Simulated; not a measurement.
Consider the formal exchange of groups at a C–Cl bond: `Cl[CH2][GaH][SeH]` + CH₄ → `C[CH2][GaH][SeH]` + HCl.

Isolated molecules relaxed with PBE0-D4/def2-TZVP; ΔE leaves out vibrations. CCSD(T)/CBS is the MP2 limit (def2-TZVPP, def2-QZVPP) plus CCSD(T) − MP2 in def2-TZVPP, frozen cores. This one scheme is used for every species. Functionals use def2-TZVPP. For Ga, Se outer-core shells are correlated without core-valence functions, which leaves a few kJ/mol of doubt a bond. Scalar relativity is left out up to krypton. One conformer a species, not always the lowest.

```tsv
level	ΔE (kJ/mol)
PBE0-D4	-16.8
ωB97M-V	-15.7
PBE	-11.9
MP2/def2-TZVPP	-20.0
SCS-MP2/def2-TZVPP	-17.3
MP2/def2-QZVPP	-19.3
SCS-MP2/def2-QZVPP	-16.7
HF/CBS(def2)	-11.4
```

Task: What does CCSD(T)/CBS give? (Estimate.)

Result: the program gave: -18.6 kJ/mol. The listed levels differ from it by 1.8, 2.9, 6.7, -1.4, 1.3, -0.7, 1.9, 7.2 kJ/mol.

Largest T1 diagnostic among the species: 0.011.

From PBE to PBE0 (25 % exact exchange), in def2-TZVPP and without D4, ΔE moves by −3.5 kJ/mol. In def2-TZVPP, CCSD(T) changes the Hartree–Fock value by −8.3 kJ/mol (the triples alone add +1.0 kJ/mol) and MP2 changes it by −8.5 kJ/mol.

CCSD(T)/CBS has its own doubt, a few kJ/mol and more with outer-core shells, so smaller differences from it don't rank the levels.

Wall-clock times of runs on species here (2 to 11 atoms): B97M-V/def2-TZVPP single point (2 runs), 0.7 to 1 s each on 2 threads; CCSD(T)/def2-TZVPP single point (4 runs), 0.25 s to 4.4 min each on 2 to 4 threads. They ran on Arm Neoverse V2 or Intel Xeon 6975P-C (where recorded). Some hosts were shared, and the program was a development build.
